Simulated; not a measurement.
Reactions of `BCC[SiH2]C`.

Computed with an electronic-structure code on PBE0-D4/def2-TZVP structures; ΔE is electronic, products minus reactants. CCSD(T)/CBS is the MP2 limit (def2-TZVPP, def2-QZVPP) plus CCSD(T) − MP2 in def2-TZVPP, frozen cores. This one scheme is used for every species, atoms too. Functionals use def2-TZVPP. B3LYP here is the variant with VWN-RPA as its local correlation; programs differ in this. No spin–orbit coupling; open shells (•) take unrestricted orbitals. Spin–orbit coupling would lower the free atoms: a little for B, C, Si. def2 core potentials past Kr. For Br, Sn outer-core shells are correlated without core-valence functions, so the limit isn't a true one: a few kJ/mol of doubt a bond, and 10 to 20 or more in all where bonds break to atoms. Scalar relativity is left out up to krypton. One conformer a species, not always the lowest.

| reaction | B3LYP-D4 (kJ/mol) |
| --- | --- |
| `BCC[SiH2]C` + HCl → `BCC[SiH2]Cl` + CH₄ | -113 |
| `BCC[SiH2]C` → `CB(C)C[SiH3]` | -94 |
| `BCC[SiH2]C` → B• + 3 C• + 11 H• + Si• | 5847 |
| `BCC[SiH2]C` → `BC[SiH2]CC` | -25 |
| `BCC[SiH2]C` + `C=S` → `C[SiH2]CC=S` + `BC` | -55 |
| `BCC[SiH2]C` + `[F][SnH2][CH2]Cl` → `B[CH2][SnH2][F]` + `C[SiH2]CCCl` | -56 |
| `BCC[SiH2]C` + `[SiH3][SiH2]Br` → `C[SiH2][SiH2]Br` + `BCC[SiH3]` | 0 |
| `BCC[SiH2]C` → `CBC[SiH2]C` | -87 |
| `BCC[SiH2]C` + `CC(N)F` → `CNC(C)F` + `BCC[SiH3]` | 69 |
| `BCC[SiH2]C` + `Cl[SiH]1[SiH2][SiH2]1` → `BCC[SiH3]` + `C[Si]1(Cl)[SiH2][SiH2]1` | -8 |

(1) Give the CCSD(T)/CBS values in the same order. (Best estimate.)

Largest T1 diagnostic: 0.016, for `C=S`.

Results:

(1) The calculation gave: -111, -91, 5825, -25, -47, -59, -2, -86, 70, -9 kJ/mol.

Wall-clock times of runs on species here (2 to 16 atoms): PBE0-D4/def2-TZVPP single point (20 runs), 0.2 to 4.9 s each; PBE0-D4/def2-TZVP vibrational analysis (11 runs), 1.5 s to 8.7 min each. They ran on 2 to 4 threads of various AMD EPYC, Arm Neoverse and Intel Xeon processors (where recorded). Some hosts were shared, and the program was a development build.
